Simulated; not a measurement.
The same ligand exchange along the group C, Si, Ge, Sn.

Calculated with an electronic-structure code (gas phase, PBE0-D4/def2-TZVP geometries, no zero-point term in ΔE). CCSD(T)/CBS adds triple-zeta CCSD(T) − MP2 to the extrapolated MP2 energy (def2 sets, frozen cores). This one scheme is used for every species. def2 core potentials past Kr. For Ge, Sn outer-core shells are correlated without core-valence functions, which leaves a few kJ/mol of doubt a bond. Scalar relativity is left out up to krypton. One conformer a species, not always the lowest.

```csv
reaction,HF/CBS(def2) (kJ/mol)
`NC(N)(F)F` + NH₃ → `NC(N)(N)F` + H–F,33
`N[Si](N)(F)F` + NH₃ → `N[Si](N)(N)F` + H–F,115
`[NH2][Ge]([NH2])([F])[F]` + NH₃ → `[NH2][Ge]([NH2])([NH2])[F]` + H–F,75
`[NH2][Sn]([NH2])([F])[F]` + NH₃ → `[NH2][Sn]([NH2])([NH2])[F]` + H–F,72
```

Question: Give the CCSD(T)/CBS values in the same order. (Best estimate.)

Answer: The calculation gave: 11, 97, 53, 52 kJ/mol.

Largest T1 diagnostic: 0.014, for `[NH2][Sn]([NH2])([F])[F]`.

Wall times of runs on species here: PBE0-D4/def2-TZVP vibrational analysis (10 runs), 1.2 s to 6.4 min each. They ran on 2 to 4 threads of various AMD EPYC and Arm Neoverse processors (where recorded). Some shared hosts; development build.
